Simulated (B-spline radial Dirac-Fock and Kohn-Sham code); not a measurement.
## Auger decay of the N3 hole in Bk⁴⁺

System: berkelium as Bk⁴⁺, configuration [Rn] 5f7.

Input file task.json (cfg lists n, l and occupation; rrms is the nuclear radius in fm):

```json
{"items": [{
  "Z": 97,
  "q": 4,
  "cfg": [[1, 0, 2], [2, 0, 2], [2, 1, 6], [3, 0, 2], [3, 1, 6], [3, 2, 10], [4, 0, 2], [4, 1, 6], [4, 2, 10], [4, 3, 14], [5, 0, 2], [5, 1, 6], [5, 2, 10], [5, 3, 7], [6, 0, 2], [6, 1, 6]],
  "A": 247,
  "rrms": 5.8153,
  "do": ["binding", "quiet", "decay"],
  "holes": ["K", "L1", "L2", "L3", "M1", "M2", "M3", "M4", "M5", "N1", "N2", "N3", "N4", "N5", "N6", "N7"]
}]}
```

Command: `python xray_run.py task.json out`

Calculated with a radial B-spline solver, using one-electron (LDA, Dirac) transition rates at Dirac-Fock energies. Kinetic energies are configuration averages from the vacuum level; the two-hole energies are estimated from single-hole states.

```csv
transition,kinetic energy (eV),width (meV),share (%)
N3-N5O3,21.79,1420,15.9
N3-N4O4,83.29,201,2.2
N3-N4O5,94.99,298,3.3
N3-N5O4,139.3,1290,14.4
N3-N5O5,152.0,1540,17.3
N3-N4P3,213.5,73.9,0.8
N3-N5P1,227.1,251,2.8
N3-N6O1,253.7,103,1.1
N3-N5P2,254.2,236,2.6
N3-N7O1,268.6,242,2.7
N3-N5P3,270.2,221,2.5
N3-N5O6,277.8,99.2,1.1
N3-N5O7,279.6,127,1.4
N3-N7O2,346.6,184,2.1
N3-N6O3,411.8,541,6.0
N3-N7O3,426.8,657,7.3
N3-N6O5,541.9,81.2,0.9
N3-N7O5,557.0,112,1.3
N3-O2O3,600.3,59.7,0.7
N3-N6P3,660.4,61.2,0.7
N3-N7P3,675.3,74.9,0.8
N3-O3O3,678.6,75.0,0.8
N3-O3O4,795.6,92.8,1.0
N3-O3O5,809.0,123,1.4
```

Coster-Kronig rates are the weakest part of this model and often come out 1.5 to 2.5 times too large. The listed channels hold 91 % of the non-radiative rate. Summed by principal shells, of 8.95 eV in all: NNO 79.8 %, NNP 12.1 %, NOO 6.3 %, NOP 1.1 %, NNN 0.7 %.
